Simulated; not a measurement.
Reactions of B$_{2}$H$_{6}$OSi (`B[SiH2]BO`).

Computed with an electronic-structure code on PBE0-D4/def2-TZVP structures; ΔE is electronic, products minus reactants. CCSD(T)/CBS adds triple-zeta CCSD(T) − MP2 to the extrapolated MP2 energy (def2 sets, frozen cores). This one scheme is used for every species. For As, Br outer-core shells are correlated without core-valence functions, which leaves a few kJ/mol of doubt a bond. Scalar relativity is left out up to krypton. Each species was taken in one conformer, which may not be the lowest.

(1) Order these by ΔE at CCSD(T)/CBS, lowest first. (Best estimate.)
A. `B[SiH2]BO` + `OC[AsH2]` → `B[AsH]CO` + `OB[SiH3]`
B. `B[SiH2]BO` + HBr → `B[SiH2]Br` + `BO`
C. `B[SiH2]BO` + `NC(F)S` → `BNC(F)S` + `OB[SiH3]`
D. `B[SiH2]BO` + orthosilicic acid → `BO[Si](O)(O)O` + `OB[SiH3]`
E. `B[SiH2]BO` + `OBF` → `BOBF` + `OB[SiH3]`

Largest T1 diagnostic: 0.016, for `B[SiH2]BO`.

Results:

(1) C (-155.0 kJ/mol), D (-145.1 kJ/mol), E (-130.5 kJ/mol), B (-110.9 kJ/mol), A (-44.3 kJ/mol).

Wall-clock times of runs on species here: PBE0-D4/def2-TZVP vibrational analysis (12 runs), 3.5 s to 4.1 min each. They ran on 2 to 4 threads of various AMD EPYC, Arm Neoverse and Intel Xeon processors (where recorded). Some shared hosts; development build.
